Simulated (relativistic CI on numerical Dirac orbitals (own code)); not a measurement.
## Line list: Electric-dipole lines, Mc¹⁰⁶⁺

These numbers are calculated, not measured: Dirac-Coulomb-Breit CI, orbitals from a KLI potential per configuration, a model potential for QED, unscaled Slater integrals (own radial code, finite nucleus).

CI space (outside the closed core 1s2): 2s²2p⁵, 2s2p⁶, 2s²2p⁴3s, 2s²2p⁴3p, 2s²2p⁴3d, 2p⁶3s, 2s2p⁵3s, 2p⁶3p, 2s²2p⁴4s, 2p⁶3d, 2s²2p⁴4p, 2s²2p³3s², 2s2p⁵3p, 2s²2p⁴4d, 2s²2p⁴4f, 2s²2p³3s3p. Levels of other configurations are missing.

```
λ vac (nm)                 Lower                   Upper   A (s⁻¹)  E lower (eV)  E upper (eV)
   0.03408     2s²2p⁵ ²P°3/2 [1]     2s²2p⁴3d ²D3/2 [89]  1.32e+16           0.0       36378.8
   0.03409     2s²2p⁵ ²P°3/2 [1]     2s²2p⁴3d ²F5/2 [88]  8.38e+15           0.0       36368.3
   0.03411     2s²2p⁵ ²P°3/2 [1]     2s²2p⁴3d ⁴F5/2 [86]  4.87e+15           0.0       36344.9
   0.03744     2s²2p⁵ ²P°3/2 [1]      2s2p⁵3p ²D5/2 [72]  4.37e+15           0.0       33113.2
   0.03887     2s²2p⁵ ²P°1/2 [2]    2s²2p⁴4d ²D3/2 [145]  6.00e+15       12863.2       44756.8
   0.03898     2s²2p⁵ ²P°3/2 [1]     2s²2p⁴4d ²D5/2 [45]  4.23e+15           0.0       31804.4
   0.05117     2s²2p⁵ ²P°1/2 [2]    2s²2p⁴3d ²P1/2 [104]  1.36e+16       12863.2       37095.4
   0.05119     2s²2p⁵ ²P°1/2 [2]    2s²2p⁴3d ²D3/2 [103]  1.78e+16       12863.2       37083.4
   0.05120     2s²2p⁵ ²P°3/2 [1]     2s²2p⁴3d ²D5/2 [25]  5.38e+15           0.0       24215.0
   0.05138     2s²2p⁵ ²P°3/2 [1]     2s²2p⁴3d ²P3/2 [24]  1.24e+16           0.0       24133.2
   0.05138     2s²2p⁵ ²P°3/2 [1]     2s²2p⁴3d ²D5/2 [23]  1.16e+16           0.0       24131.7
   0.06449     2s²2p⁵ ²P°3/2 [1]      2s²2p⁴3s ²P3/2 [5]  2.48e+15           0.0       19225.0
   0.08931    2s²2p⁴3s ⁴P5/2 [4]     2s2p⁵3s ²P°3/2 [71]  1.60e+15       19202.0       33084.5
   0.08955  2s²2p⁴3p ⁴D°7/2 [10]      2s2p⁵3p ²D5/2 [94]  1.72e+15       23150.7       36996.4
   0.08962   2s²2p⁴3p ²D°5/2 [7]      2s2p⁵3p ²D3/2 [75]  2.04e+15       19456.8       33291.8
   0.09024     2s²2p⁵ ²P°3/2 [1]         2s2p⁶ ²S1/2 [3]  2.68e+15           0.0       13740.1
   0.09077  2s²2p⁴3p ⁴D°7/2 [10]      2s2p⁵3p ⁴D7/2 [90]  1.14e+15       23150.7       36809.9
   0.09078    2s²2p⁴3s ⁴P5/2 [4]     2s2p⁵3s ⁴P°5/2 [68]  1.23e+15       19202.0       32860.2
   0.09079   2s²2p⁴3p ²D°5/2 [7]      2s2p⁵3p ²D5/2 [72]  1.24e+15       19456.8       33113.2
   0.14368  2s²2p⁴3p ⁴D°7/2 [10]     2s²2p⁴4d ⁴F9/2 [42]  8.92e+14       23150.7       31779.6
   0.14370  2s²2p⁴3p ²D°5/2 [11]     2s²2p⁴4d ²F7/2 [43]  6.90e+14       23152.7       31780.4
   0.14398  2s²2p⁴3p ²P°3/2 [14]     2s²2p⁴4d ²D5/2 [52]  7.95e+14       23303.9       31914.8
   0.14686   2s²2p⁴3d ²G7/2 [84]   2s²2p⁴4f ²H°9/2 [150]  1.84e+15       36336.4       44778.8
   0.14719   2s²2p⁴3d ²F7/2 [15]    2s²2p⁴4f ²G°9/2 [47]  1.84e+15       23399.5       31823.1
   0.14723   2s²2p⁴3d ²F5/2 [16]    2s²2p⁴4f ²F°5/2 [49]  7.68e+14       23406.2       31827.3
   0.14726   2s²2p⁴3d ²F5/2 [16]    2s²2p⁴4f ²G°7/2 [48]  1.41e+15       23406.2       31825.3
   0.14728   2s²2p⁴3d ²D3/2 [19]    2s²2p⁴4f ²F°5/2 [53]  1.71e+15       23533.1       31951.5
   0.14730   2s²2p⁴3d ⁴D3/2 [17]    2s²2p⁴4f ²F°5/2 [49]  1.03e+15       23410.0       31827.3
   0.15695   2s²2p⁴3d ²G9/2 [97]  2s²2p⁴4f ²H°11/2 [158]  1.82e+15       37009.7       44909.0
   0.15696   2s²2p⁴3d ⁴D7/2 [95]   2s²2p⁴4f ⁴F°9/2 [155]  1.76e+15       37003.9       44902.8
   0.15718   2s²2p⁴3d ⁴F9/2 [20]   2s²2p⁴4f ⁴G°11/2 [54]  1.82e+15       24065.0       31953.3
   0.15719   2s²2p⁴3d ²F7/2 [21]    2s²2p⁴4f ²G°9/2 [55]  1.59e+15       24067.0       31954.5
   0.15759   2s²2p⁴3d ²D5/2 [25]    2s²2p⁴4f ²F°7/2 [59]  1.80e+15       24215.0       32082.5
   0.15763   2s²2p⁴3d ²P1/2 [22]    2s²2p⁴4f ²D°3/2 [57]  1.21e+15       24093.8       31959.2
   0.15840   2s²2p⁴3d ²P3/2 [24]    2s²2p⁴4f ²D°5/2 [58]  1.18e+15       24133.2       31960.7
   0.15841   2s²2p⁴3d ²D5/2 [23]    2s²2p⁴4f ²F°7/2 [56]  1.37e+15       24131.7       31958.3
   0.18666  2s²2p⁴3p ⁴D°7/2 [10]     2s²2p⁴4s ⁴P5/2 [26]  4.17e+14       23150.7       29792.8
   0.30797    2s²2p⁴3s ²P3/2 [5]    2s²2p⁴3p ²P°3/2 [13]  1.56e+14       19225.0       23250.8
   0.31242    2s²2p⁴3s ²S1/2 [6]    2s²2p⁴3p ²P°3/2 [14]  1.86e+14       19335.4       23303.9
   0.31383    2s²2p⁴3s ⁴P5/2 [4]    2s²2p⁴3p ²D°5/2 [11]  1.10e+14       19202.0       23152.7
   0.31399    2s²2p⁴3s ⁴P5/2 [4]    2s²2p⁴3p ⁴D°7/2 [10]  2.07e+14       19202.0       23150.7
   0.31447   2s²2p⁴3p ²D°5/2 [7]     2s²2p⁴3d ²F7/2 [15]  1.56e+14       19456.8       23399.5
   0.31567    2s²2p⁴3s ²P3/2 [5]    2s²2p⁴3p ²D°5/2 [11]  9.53e+13       19225.0       23152.7
   0.77225   2s²2p⁴4s ⁴P5/2 [26]    2s²2p⁴4p ⁴D°7/2 [32]  4.83e+13       29792.8       31398.3
   0.77511  2s²2p⁴4p ²D°5/2 [28]     2s²2p⁴4d ²F7/2 [36]  4.38e+13       29892.2       31491.8
```

Terms are leading LS components. Brackets give the number of a level in order of energy, since labels repeat. The list gives strong lines, with weight on those to low levels, without lines whose two gauges differ by over a factor of 2.5, among the lowest 170 of 234 levels, so that lines to higher ones, which can be the strongest, are missing. Levels whose partners in the same complex of configurations lie outside the list can be far off, and so can their lines. Rates are taken at the computed energies, electric ones in the length gauge.

At this charge energies of transitions that change n are usually good to better than 1 %, and those within a shell (Δn = 0) to a few per cent.

LS names give the leading component of a level, which can be under half, so a name can repeat, a term be missing and a line seem to break the LS rules.

The run behind this took 0.85 s on one thread (processor not recorded).
